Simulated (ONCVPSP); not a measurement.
## LDA (Perdew-Zunger) ONCV dataset for Cm, scalar-relativistic all-electron reference.

| Quantity | Value |
| --- | --- |
| Element | Cm |
| Generator | ONCVPSP 4.0.1 |
| Type | optimised norm-conserving Vanderbilt (ONCV) |
| Functional | LDA (Perdew-Zunger) |
| Relativity | scalar-relativistic |
| Frozen core | [Xe] 4f14 5d10 6s2 |
| Valence charge | 16 |
| Reference configuration | 5f7 6p6 6d1 7s2 |
| Partial waves | 7s: rc 2.75 bohr, ncon 5, nbas 9, qcut 2.1 1/bohr, 2 projectors, debl 3.2 Ha; 6p: rc 2.05 bohr, ncon 4, nbas 8, qcut 7.5 1/bohr, 2 projectors, debl 3 Ha; 6d: rc 2.85 bohr, ncon 3, nbas 6, qcut 3.1 1/bohr, 2 projectors, debl 2.6 Ha; 5f: rc 1.35 bohr, ncon 4, nbas 8, qcut 13.9 1/bohr, 2 projectors, debl 1 Ha |
| Local potential | polynomial inside 1.05 bohr (lpopt 5, dvloc0 0 Ha) |
| Core correction | Teter function fitted to the true core (icmod 2), fcfact 0.25 |

All-electron outer shells of the reference configuration (LDA (Perdew-Zunger), scalar-relativistic, ld1.x):

```json
{"shell": "6s", "level (eV)": "-56.28", "outermost node (bohr)": "0.71", "outermost maximum (bohr)": "1.23"}
{"shell": "6p", "level (eV)": "-26.10", "outermost node (bohr)": "0.82", "outermost maximum (bohr)": "1.49"}
{"shell": "5f", "level (eV)": "-6.92", "outermost node (bohr)": "0.40", "outermost maximum (bohr)": "0.91"}
{"shell": "7s", "level (eV)": "-4.71", "outermost node (bohr)": "1.60", "outermost maximum (bohr)": "3.23"}
{"shell": "6d", "level (eV)": "-2.18", "outermost node (bohr)": "0.98", "outermost maximum (bohr)": "2.25"}
```

(1) Estimate the cutoffs (Ha) at which the residual kinetic energy of the hardest occupied pseudo-wave falls to 1 and 0.1 mHa per electron.

(2) What does a ghost test show?

(3) Which valence shell sets the plane-wave cutoff?

Results:

(1) 66 Ha and 76 Ha.

(2) Ghosts flagged at negative energy: s at -329.2 eV, s at -17.9 eV, p at -90.1 eV; GHOST(+) flags only above 600 eV. A true bound ghost makes a file unfit for plane-wave use.

(3) 5f: 66 Ha for 1 mHa per electron, against 21 Ha for 7s.

Its largest configuration-test error is -22 meV (5f7 6p6 6d1 7s0). 1 of 4 tests not solved or not reliable.

Run time: the ONCVPSP run behind this needed 6.1 s on one thread (processor not recorded).
